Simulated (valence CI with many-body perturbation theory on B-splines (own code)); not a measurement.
Values are calculated unless marked as measured or tabulated.
# Sensitivity of CI+MBPT for No XL

Level of theory: relativistic CI+MBPT: three valence electrons over a frozen Dirac-Fock core [Kr] 4d10 4f14, radial functions for each j: 6 s, 6 p, 5 d, 3 f, 1 g, with the one-electron correlation potential Σ1 (screened to all orders), the two-electron term Σ2, the three-electron term Σ3, Breit, model QED; selected single and double excitations, second order for the rest, scaled by the run's own slope (own B-spline code, finite nucleus).

The last digits are not significant, and no measured levels were compared; by estimate large intervals hold to a few tenths of a per cent, small ones and those within an open d or f shell to about a per cent. The list stops below the first excitations out of the core.

The reference run has the lowest level (5s^2 5p1/2) J=1/2 and an ionisation energy of 1567.24 eV. Its largest variational space holds 1858 state functions.

Levels are named by their leading jj configuration (3d3/2^4 stands for four electrons in 3d with j = 3/2), which in mixed levels can hold well under half, so a name can repeat and another be missing. Letters in brackets count levels of one name in rising energy.

Changed runs:
A. logarithmic knot step 0.27 → 0.4
B. factor on the speed of light 1 → 10; QED terms on → off
C. highest l in the core sums 6 → 5
D. box radius (bohr) 3.7332 → 0.52 (bad on purpose)

Excitation energies of the reference run in cm⁻¹, and shifts in cm⁻¹:

```tsv
Level	Reference	A	B	C
(5s 5p1/2^2) J=1/2	721336	-48	-229070	+100
(5s^2 5p3/2) J=3/2	1166750	-12	-1159060	+239
(5s 5p1/2 5p3/2) J=3/2 [a]	1804420	-61	-1309391	+349
(5s 5p1/2 5p3/2) J=5/2	1857250	-60		+342
(5s 5p1/2 5p3/2) J=3/2 [b]	1923210	-60	-1333570	+334
(5s 5p1/2 5p3/2) J=1/2	1928940	-59		+338
Ionisation energy (eV)	1567.24	-0.017	-173.50	+0.14
```

A blank means that the level has no clear partner in that run.

Run D: It gave no result. The program said: "need at least one array to concatenate".

Run times: 5 timed runs behind this (1 unconverged or failed) lasted 40 to 75 s of wall time each (median 62 s), on one thread of Arm Neoverse V1. The hosts were shared with other jobs.
